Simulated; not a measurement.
Th XXI, configuration [Xe] 4f14 5d2 (the NIST ground configuration).

Calculated with a radial shooting solver on a logarithmic mesh with Libxc functionals: scalar-relativistic Kohn-Sham, r2SCAN, spin-polarised, spherical densities, finite nucleus; open shells are filled with parallel spins first (spin-orbit coupling, left out, can overturn this in heavy ions); meta-GGA in the generalised Kohn-Sham scheme; Fermi nuclear charge, rms radius 5.7848 fm.

Energy parts (eV):
| part | energy |
|---|---|
| total | -715559.83 |
| kinetic | 833823.67 |
| electron-nucleus | -1773919.04 |
| Hartree | 236439.65 |
| exchange-correlation | -11904.11 |

Orbitals (lengths in bohr, moments of r in powers of bohr):
orbital  occ.  eigenvalue (eV)  <1/r>
1s up       1        -110474.5  117.9
1s down     1        -110474.5  117.9
2s up       1        -20877.21  27.81
2s down     1        -20876.44  27.81
2p up       3        -17550.47  23.49
2p down     3        -17549.83  23.49
3s up       1        -5565.489  10.28
3s down     1        -5565.339  10.28
3p up       3        -4632.732  9.060
3p down     3        -4632.525  9.060
3d up       5        -3793.033  8.418
3d down     5        -3792.539  8.418
4s up       1        -1718.696  4.483
4s down     1        -1718.113  4.481
4p up       3        -1411.393  3.975
4p down     3        -1410.898  3.974
4d up       5        -1090.816  3.596
4d down     5        -1090.167  3.596
4f up       7        -748.5241  3.258
4f down     7        -747.7458  3.260
5s up       1        -680.1333  2.081
5s down     1        -676.8370  2.089
5p up       3        -578.6159  1.853
5p down     3        -574.6698  1.860
5d up       2        -463.8449  1.638
5d down     0        -459.2563  1.645

The highest occupied level is 5d up at -463.84 eV. For comparison, the ionisation energy in NIST's Atomic Spectra Database is 480 eV (theoretical). In exact Kohn-Sham theory the highest level is minus the ionisation energy, but local and semilocal functionals leave it too shallow, through self-interaction and a potential that decays too fast; potentials with the right tail come closer. Spin moment in Bohr magnetons: 2.

Timing: the run behind this took 0.17 s of wall time on one thread (processor not recorded).
